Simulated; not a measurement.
Reaction (cleavage of the B–Si bond): `B[SiH]([SiH3])O[SiH3]` + `CO[SiH2]N` → `BN[SiH2]OC` + `[SiH3]O[SiH2][SiH3]`

Isolated molecules relaxed with PBE0-D4/def2-TZVP; ΔE leaves out vibrations. CCSD(T)/CBS adds triple-zeta CCSD(T) − MP2 to the extrapolated MP2 energy (def2 sets, frozen cores). This one scheme is used for every species. DFT in def2-TZVPP. One conformer a species, not always the lowest.

```tsv
level	ΔE (kJ/mol)
ωB97X-V	-150.8
ωB97M-V	-155.2
SCS-MP2/def2-TZVPP	-160.2
CCSD(T)/def2-TZVPP	-154.2
```

Task: What does CCSD(T)/CBS give? (Estimate.)

Result: The calculation gave: -151.8 kJ/mol. The listed levels differ from it by 1.0, -3.4, -8.4, -2.4 kJ/mol.

Largest T1 diagnostic among the species: 0.013.

From PBE to PBE0 (25 % exact exchange), in def2-TZVPP and without D4, ΔE moves by −3.6 kJ/mol.

CCSD(T)/CBS has its own doubt, a few kJ/mol and more with outer-core shells, so smaller differences from it don't rank the levels.

Wall-clock times of runs on species here: CCSD(T)/def2-TZVPP single point (4 runs), 8 s to 11 min each. They ran on 2 to 4 threads of various AMD EPYC, Arm Neoverse and Intel Xeon processors (where recorded), plus one NVIDIA H100 GPU for one of the runs. Some shared hosts and GPUs; development build.
